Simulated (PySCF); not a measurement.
**[Nd(NC)3]− at several levels of theory**

Computed with PySCF 2.14.0 (density fitting, no spin-orbit coupling) at the geometry relaxed with PBE0:

```xyz
7
[Nd(NC)3]− (singlet in the valence; each metal's 4f electrons, 4 of them, lie in its core potential, out of spins and levels)
Nd    0.0000    0.0000    0.0000
N     2.5122    0.0000    0.0000
C     3.6922    0.0000    0.0000
N    -1.2561    2.1756    0.0000
C    -1.8461    3.1975    0.0000
N    -1.2561   -2.1756    0.0000
C    -1.8461   -3.1976    0.0000
```

```tsv
level	basis	state	HOMO (eV)	gap (eV)	charge on Nd1 (e)	population of f-type functions on Nd1 (polarisation alone where 4f lies in the core)	dipole about the centre of mass (D)	largest force component (eV/Å)
PBE0	Nd lcecp-0-SVP with ECP50, N def2-SVP, C def2-SVP	singlet	–	–	0.91	0.02	0.00	0.00
r2SCAN	the same	singlet	–	–	0.89	0.02	0.00	0.46
TPSS	the same	singlet	–	–	0.83	0.02	0.00	1.09
```

In the lcecp rows the 4f levels are missing from HOMO and gap, and the state counts the valence alone.

Charges are Mulliken's, which hang on the basis. The relaxation used the grid (50, 194), these runs (75, 302) or, all-electron (x2c bases, spin-free X2C Hamiltonian), (99, 590).

Question: What does PBE0 with Nd lcecp-0-TZVP with ECP50, N def2-TZVP, C def2-TZVP give here?

Answer: state singlet, charge on Nd1 (e) 1.31, population of f-type functions on Nd1 (polarisation alone where 4f lies in the core) 0.03, dipole about the centre of mass (D) 0.00, largest force component (eV/Å) 0.96. Time: 23 s on 2 threads of Arm Neoverse V2, with other jobs on the host, from free ions and atoms.

An lcecp potential fixes the number of 4f electrons, so in runs with it no electron can move into or out of that shell; real Nd(II) is rare or takes another configuration.
